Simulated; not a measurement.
Gas-phase electronic energies from the program, PBE0-D4/def2-TZVP geometries. CCSD(T)/CBS is the MP2 limit (def2-TZVPP, def2-QZVPP) plus CCSD(T) − MP2 in def2-TZVPP, frozen cores. Functionals use def2-TZVPP. B3LYP here is the variant with VWN-RPA as its local correlation; programs differ in this. For Ga, Se outer-core shells are correlated without core-valence functions, which leaves a few kJ/mol of doubt a bond. Scalar relativity is left out up to krypton. One conformer a species, not always the lowest.

Reaction (ligand exchange at a Ga–Se bond): `[SiH3][Se][GaH][Cl]` + `NCN` → `NC[NH][GaH][Cl]` + `[SiH3][SeH]`

```tsv
level	ΔE (kJ/mol)	difference from CCSD(T)/CBS
PBE-D4	61.0	3.4
r2SCAN-D4	58.9	1.3
PBE0-D4	64.7	7.1
B3LYP-D4	58.4	0.8
ωB97X-V	55.5	-2.1
ωB97M-V	58.5	0.9
B2PLYP	55.6	-2.0
PBE	59.9	2.3
r2SCAN	59.0	1.4
PBE0	63.7	6.1
B3LYP	56.3	-1.3
HF/def2-TZVPP	62.8	5.2
MP2/def2-TZVPP	56.6	-1.0
SCS-MP2/def2-TZVPP	53.9	-3.7
CCSD/def2-TZVPP	54.4	-3.2
CCSD(T)/def2-TZVPP	54.2	-3.4
HF/def2-QZVPP	61.2	3.6
MP2/def2-QZVPP	58.0	0.4
SCS-MP2/def2-QZVPP	55.1	-2.5
HF/CBS(def2)	61.0	3.4
MP2/CBS(def2)	60.0	2.4
CCSD/CBS(def2)	57.7	0.1
CCSD(T)/CBS	57.6	0
```

Largest T1 diagnostic among the species: 0.013.

From PBE to PBE0 (25 % exact exchange), in def2-TZVPP and without D4, ΔE moves by +3.8 kJ/mol. In def2-TZVPP, CCSD(T) changes the Hartree–Fock value by −8.6 kJ/mol (the triples alone add −0.2 kJ/mol) and MP2 changes it by −6.1 kJ/mol.

CCSD(T)/CBS has its own doubt, a few kJ/mol and more with outer-core shells, so smaller differences from it don't rank the levels.

Wall-clock times of runs on species here (6 to 11 atoms): PBE-D4/def2-TZVPP single point (4 runs), 1.1 to 4.3 s each on 2 to 4 threads; PBE0-D4/def2-TZVP vibrational analysis (3 runs), 33 s to 3.1 min each on 2 threads, plus one NVIDIA H100 GPU for one of the runs. They ran on various AMD EPYC and Arm Neoverse processors (where recorded). Some hosts and some GPUs were shared, and the program was a development build.
